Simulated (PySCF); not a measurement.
Ranking problems on computed properties.

All species are isolated and taken at one optimised geometry, non-relativistic unless stated; the electronic structure was computed with PySCF and density fitting.

Dipoles, sizes and rotational constants follow the conformer. The torsions of the flexible species, by atom-mapped SMILES:
- `[O:1]=[CH:2][CH2:3][SiH:4]1[SiH2:5][SiH2:6][SiH2:7]1`: O1–C2–C3–Si4 -61°, C2–C3–Si4–Si5 60°
- `[CH3:1][Si@H:2]1[SiH2:3][Si@H:4]([CH:5]=[O:6])[SiH2:7]1`: Si3–Si4–C5–O6 -44°
- `[SiH3:1][C:2]#[C:3][SiH2:4][SiH2:5][O:6][SiH3:7]`: C3–Si4–Si5–O6 49°, Si4–Si5–O6–Si7 -34°
- `[CH:1]#[C:2][SiH2:3][SiH2:4][SiH2:5][O:6][SiH3:7]`: C2–Si3–Si4–Si5 -113°, Si3–Si4–Si5–O6 -59°, Si4–Si5–O6–Si7 14°
- `[CH:1]#[C:2][Si@@H:3]([OH:4])[SiH:5]([SiH3:6])[SiH3:7]`: C2–Si3–Si5–Si6 -39°, H–O4–Si3–C2 -54°
- `[CH3:1]/[CH:2]=[N:3]/[Si@@H:4]([CH3:5])[SiH3:6]`: C2–N3–Si4–C5 128°

Question: Rank by lowest triplet excitation (Tamm–Dancoff), lowest first (TDA wB97X-D/def2-SVPD at GFN2-xTB geometries).
A. `[Si@H]1([SiH2][Si@H]([SiH2]1)C=O)C`
B. `O=CC[SiH]1[SiH2][SiH2][SiH2]1`
C. `O([SiH3])[SiH2][SiH2][SiH2]C#C`
D. `[SiH3]C#C[SiH2][SiH2]O[SiH3]`

Answer: A (2.58 eV), B (3.80 eV), D (4.71 eV), C (5.10 eV).

Question: Rank by smallest rotational constant, lowest first (GFN2-xTB).
A. `[SiH3]C#C[SiH2][SiH2]O[SiH3]`
B. `C#C[Si@@H](O)[SiH]([SiH3])[SiH3]`
C. `C[Si@H]1[SiH2][Si@H](C=O)[SiH2]1`
D. `O=CC[SiH]1[SiH2][SiH2][SiH2]1`

Answer: A (0.449 GHz), B (0.567 GHz), C (0.750 GHz), D (0.991 GHz).

Question: Rank by HOMO–LUMO gap, lowest first (wB97X-D/def2-SVPD at GFN2-xTB geometries).
A. `[SiH3][Si@@H](/N=C/C)C`
B. `[SiH3]C#C[SiH2][SiH2]O[SiH3]`
C. `O=CC[SiH]1[SiH2][SiH2][SiH2]1`
D. `[Si@H]1(C=O)[SiH2][Si@@H]([SiH2]1)C`

Answer: D (8.71 eV), C (9.33 eV), A (9.88 eV), B (10.34 eV).

Question: Rank by static isotropic polarisability, highest first (wB97X-D/def2-SVPD at GFN2-xTB geometries).
A. `[SiH2]1[SiH]([SiH2][SiH2]1)CC=O`
B. `C([SiH2][SiH2]O[SiH3])#C[SiH3]`
C. `C[Si@H]1[SiH2][Si@H](C=O)[SiH2]1`
D. `N(/[Si@@H](C)[SiH3])=C\C`

Answer: C (143.2 au), A (139.9 au), B (133.3 au), D (104.1 au).

Q: By how much do the two ends of that ranking differ?

A: By 39.1 au, between `C[Si@H]1[SiH2][Si@H](C=O)[SiH2]1` and `C/C=N/[Si@@H](C)[SiH3]`.

Question: Rank by lowest singlet excitation, lowest first (TDDFT wB97X-D/def2-SVPD at GFN2-xTB geometries).
A. `C#C[SiH2][SiH2][SiH2]O[SiH3]`
B. `[SiH2]1[Si@H](C=O)[SiH2][Si@H]1C`
C. `O=CC[SiH]1[SiH2][SiH2][SiH2]1`
D. `C#C[Si@@H](O)[SiH]([SiH3])[SiH3]`
E. `[SiH3]C#C[SiH2][SiH2]O[SiH3]`

Answer: B (3.16 eV), C (4.28 eV), E (5.60 eV), D (5.71 eV), A (6.04 eV).

Q: By how much do the two ends of that ranking differ?

A: By 2.88 eV, between `C#C[SiH2][SiH2][SiH2]O[SiH3]` and `C[Si@H]1[SiH2][Si@H](C=O)[SiH2]1`.

Question: Rank by electronic spatial extent ⟨r²⟩ about the centre of nuclear charge, lowest first (wB97X-D/def2-SVPD at GFN2-xTB geometries).
A. `C#C[Si@@H](O)[SiH]([SiH3])[SiH3]`
B. `[Si@H]1(C=O)[SiH2][Si@@H]([SiH2]1)C`
C. `O=CC[SiH]1[SiH2][SiH2][SiH2]1`
D. `C(#C[SiH3])[SiH2][SiH2]O[SiH3]`
E. `C/C=N/[Si@@H](C)[SiH3]`

Answer: E (1307 bohr²), C (1503 bohr²), B (1737 bohr²), A (2073 bohr²), D (2471 bohr²).

Q: By how much do the two ends of that ranking differ?

A: By 1164 bohr², between `[SiH3]C#C[SiH2][SiH2]O[SiH3]` and `C/C=N/[Si@@H](C)[SiH3]`.

Time and hardware: 6 timed runs behind this (TDDFT wB97X-D/def2-SVPD; inputs of 17 atoms) took 48 s to 1.9 min of wall time each (median 76 s), on one thread of Arm Neoverse N1 or Arm Neoverse V1. The hosts were shared with other jobs.
